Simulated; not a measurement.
Reactions of C5H11NO (`CCCCC(N)=O`).

Isolated molecules relaxed with PBE0-D4/def2-TZVP; ΔE leaves out vibrations. CCSD(T)/CBS adds triple-zeta CCSD(T) − MP2 to the extrapolated MP2 energy (def2 sets, frozen cores). This one scheme is used for every species, atoms too. For atomizations the MP2-based limit and the directly extrapolated one differ by several kJ/mol either way, and by 10 to 25 for some Ge, Se and Sn compounds, so smaller differences from it don't rank the levels. DFT in def2-TZVPP. B3LYP here is the variant with VWN-RPA as its local correlation; programs differ in this. No spin–orbit coupling; open shells (•) take unrestricted orbitals. Spin–orbit coupling would lower the free atoms: a little for C, O. Bonds to Se are less sure, by a few kJ/mol each and by 10 to 20 or more in all where they break to atoms, as the def2 sets lack core-valence functions. Scalar relativity is left out up to krypton. Each species was taken in one conformer, which may not be the lowest.

| reaction | CCSD(T)/CBS(def2) (kJ/mol) |
| --- | --- |
| `CCCCC(N)=O` + H₂ → `CCCC(N)=O` + CH₄ | -67 |
| `CCCCC(N)=O` + H₂O → `NC(=O)CO` + `CCC` | ? |
| `CCCCC(N)=O` + CH₄ → `CCCC(N)=O` + `CC` | 10 |
| `CCCCC(N)=O` + `CC(C)(C)O` → `CCCCOC(C)(C)C` + `NC=O` | ? |
| `CCCCC(N)=O` + H₂S → `NC(=O)S` + `CCCC` | 13 |
| `CCCCC(N)=O` + `O[SiH2]O[SiH](O)O` → `CO[SiH2]O[SiH](O)O` + `CCCC(N)=O` | 56 |
| `CCCCC(N)=O` + CH₃OH → `CCCOC` + `CC(N)=O` | ? |
| `CCCCC(N)=O` + `N=C=[Se]` → `CN=C=[Se]` + `CCCC(N)=O` | 13 |
| `CCCCC(N)=O` → 5 C• + 11 H• + N• + O• | 7323 |

Fill in the missing values. (An estimate is asked.)

The program gave: `CCCCC(N)=O` + H₂O → `NC(=O)CO` + `CCC`: +49.7 kJ/mol; `CCCCC(N)=O` + `CC(C)(C)O` → `CCCCOC(C)(C)C` + `NC=O`: +62.4 kJ/mol; `CCCCC(N)=O` + CH₃OH → `CCCOC` + `CC(N)=O`: +29.1 kJ/mol.

Largest T1 diagnostic: 0.016, for `N=C=[Se]`.

Wall-clock times of runs on species here (2 to 27 atoms): PBE0-D4/def2-TZVPP single point (21 runs), 0.05 to 16 s each on 2 to 4 threads, plus one NVIDIA H100 GPU for 5 of the runs; PBE0-D4/def2-TZVP vibrational analysis (15 runs), 0.15 s to 3.6 min each on 2 to 4 threads, plus one NVIDIA H100 GPU for one of the runs. They ran on various AMD EPYC and Arm Neoverse processors (where recorded). Some hosts and some GPUs were shared, and the program was a development build.
